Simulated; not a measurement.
(1) Predict a relaxed structure of Sn(NCO)H3 (CH₃NOSn), charge 0, singlet, at r2SCAN-D4/def2-SVP.

Answers

(1) 
```xyz
7

Sn   -0.582   -0.840   -0.554
N     0.147    0.677    0.584
C     0.969    1.462    0.983
O     1.733    2.250    1.410
H    -0.326   -0.392   -2.182
H    -2.231   -0.920   -0.136
H     0.290   -2.238   -0.105
```
 This is one stationary point.

In the def2 sets Sn takes a core potential; there is no spin–orbit coupling.

Cost: the r2SCAN-D4/def2-SVP relaxation behind this (7 atoms in its input) needed 32 s of wall time on 2 threads of AMD EPYC 7R13. The host was shared with other jobs. The program was a development build.
